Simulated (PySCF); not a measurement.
PySCF was given this input:
```python
from pyscf import gto, scf, mcscf
import numpy

mol = gto.Mole()
mol.atom = '''
    S    -0.897300    0.419300    0.507900
    S     0.891600    0.466900   -0.478800
    H    -1.532500   -0.445200   -0.294100
    H     1.538300   -0.441000    0.265100
'''
mol.basis = '6-31g'
mol.charge = -1
mol.spin = 1
mol.verbose = 4
mol.build()

mf = scf.ROHF(mol)
mf.kernel()
mc = mcscf.CASSCF(mf, 5, 7)
mc.kernel()
occ = numpy.linalg.eigvalsh(mc.fcisolver.make_rdm1(mc.ci, mc.ncas, mc.nelecas))[::-1]
ss = mc.fcisolver.spin_square(mc.ci, mc.ncas, mc.nelecas)[0]
print('natural occupations', occ.round(4), ' <S^2>', round(ss, 4))
```

Q: What is the computed SCF-reference Mulliken (on the basis functions themselves) charges in atom order (CASSCF(7,5)/6-31G)?

A: S1 -0.47, S2 -0.47, H3 -0.03, H4 -0.03

Q: Give the total energy at the level CASSCF(7,5)/6-31G.

A: -796.0366 Eh

Q: What is the computed number of basis functions (CASSCF(7,5)/6-31G)?

A: 30

Q: Give the natural occupations of the active orbitals at the level CASSCF(7,5)/6-31G.

A: 2.00, 2.00, 1.97, 1.00, 0.03

A gas-phase anion may not be bound at this level; its values then depend on the basis.

These values belong to the state on which the SCF converged, which isn't shown to be the lowest.
